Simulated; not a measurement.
Es39+, 60 electrons, occupied as [Kr] 4d10 4f14.

Method: non-relativistic Kohn-Sham, exchange-only LDA, spin-polarised, spherical densities, point nucleus; relativity is left out, which matters for an element this heavy; computed with a radial shooting solver on a logarithmic mesh with Libxc functionals.

Energy parts (Ry):
part                    energy
total              -59540.8183
kinetic             59540.8183
electron-nucleus  -135173.1579
Hartree             16930.8965
exchange             -839.3752

Orbitals (lengths in bohr, moments of r in powers of bohr; <r^-3> diverges for s and p1/2; r(90%) holds 90 % of the orbital's charge):
| orbital | occ. | eigenvalue (Ry) | <r^-3> | <r^2> | r(90%) |
|---|---|---|---|---|---|
| 1s | 2 | -8691.682 | - | 0.0003115 | 0.0271 |
| 2s | 2 | -1609.449 | - | 0.004752 | 0.0975 |
| 2p | 6 | -1564.647 | 35410 | 0.003480 | 0.0864 |
| 3s | 2 | -484.2585 | - | 0.02819 | 0.229 |
| 3p | 6 | -461.9581 | 8187 | 0.02560 | 0.221 |
| 3d | 10 | -420.2666 | 1504 | 0.01919 | 0.197 |
| 4s | 2 | -191.7930 | - | 0.1199 | 0.463 |
| 4p | 6 | -181.1691 | 2278 | 0.1187 | 0.464 |
| 4d | 10 | -161.3194 | 392.2 | 0.1139 | 0.462 |
| 4f | 14 | -133.7747 | 107.5 | 0.09880 | 0.444 |

The highest occupied level is 4f at -1820.1 eV. Virial ratio -V/T = 2.00000. The density falls to 0.001 e/bohr^3 at r = 0.98 bohr. Summed over all electrons, <r^2> = 3.908 bohr^2, which gives a Langevin (diamagnetic) susceptibility term of -3.09 x 10^-6 cm^3/mol. The electron density at the nucleus is 7.002e+05 e/bohr^3.

Cost: the calculation behind this took 0.19 s of wall time on one thread of AMD EPYC 7R43. The host was shared with other jobs.
